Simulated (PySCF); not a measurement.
Geometry (Å), X unknown:
| atom | x | y | z |
| --- | --- | --- | --- |
| X1 | 0.04 | -0.06 | -2.17 |
| N2 | 0.06 | -0.08 | -0.09 |
| C3 | 0.60 | -0.94 | 0.76 |
| C4 | 0.35 | -0.54 | 2.08 |
| C5 | -0.39 | 0.63 | 1.96 |
| N6 | -0.54 | 0.86 | 0.64 |
| H7 | 1.15 | -1.81 | 0.39 |
| H8 | 0.65 | -1.03 | 3.00 |
| H9 | -0.81 | 1.30 | 2.70 |
| H10 | -1.02 | 1.62 | 0.18 |
| C11 | 0.02 | -0.03 | -4.12 |
| N12 | 0.02 | -0.01 | -5.28 |

Total charge 0, multiplicity 1, PBE0-D3(BJ)/def2-SVP geometry.

GIAO shieldings of the other atoms, PBE0, x2c-TZVPall-2c with free s on X and pcSseg-1 elsewhere, two-component X2C with screened spin–orbit coupling, gas phase (PySCF).

```json
{"atoms": "N2", "spin-free (ppm)": "-0.9", "with spin–orbit (ppm)": "-15.1"}
{"atoms": "N6", "spin-free (ppm)": "44.8", "with spin–orbit (ppm)": "44.6"}
{"atoms": "N12", "spin-free (ppm)": "-80.8", "with spin–orbit (ppm)": "-82.0"}
{"atoms": "C3", "spin-free (ppm)": "37.9", "with spin–orbit (ppm)": "38.5"}
{"atoms": "C4", "spin-free (ppm)": "71.9", "with spin–orbit (ppm)": "71.5"}
{"atoms": "C5", "spin-free (ppm)": "51.2", "with spin–orbit (ppm)": "51.3"}
{"atoms": "C11", "spin-free (ppm)": "54.0", "with spin–orbit (ppm)": "58.5"}
{"atoms": "H7", "spin-free (ppm)": "23.41", "with spin–orbit (ppm)": "23.34"}
{"atoms": "H8", "spin-free (ppm)": "24.52", "with spin–orbit (ppm)": "24.44"}
{"atoms": "H9", "spin-free (ppm)": "23.70", "with spin–orbit (ppm)": "23.54"}
{"atoms": "H10", "spin-free (ppm)": "21.89", "with spin–orbit (ppm)": "21.82"}
```

The difference holds spin–orbit coupling.

**Question.** What is X, and roughly what is its own shielding with spin–orbit coupling?

**Answer.** X is gold (Au); σ = 12104 ppm at X1. The compound is Au(pzH)(CN) (SMILES N#[C][Au]<-[n]1ccc[nH]1).

Time and hardware: of two timed runs behind this (inputs of 12 atoms), the shorter needed 2.1 min of wall time and the longer 9 min, on one thread of Arm Neoverse V1. The hosts were shared, so the times are rough.
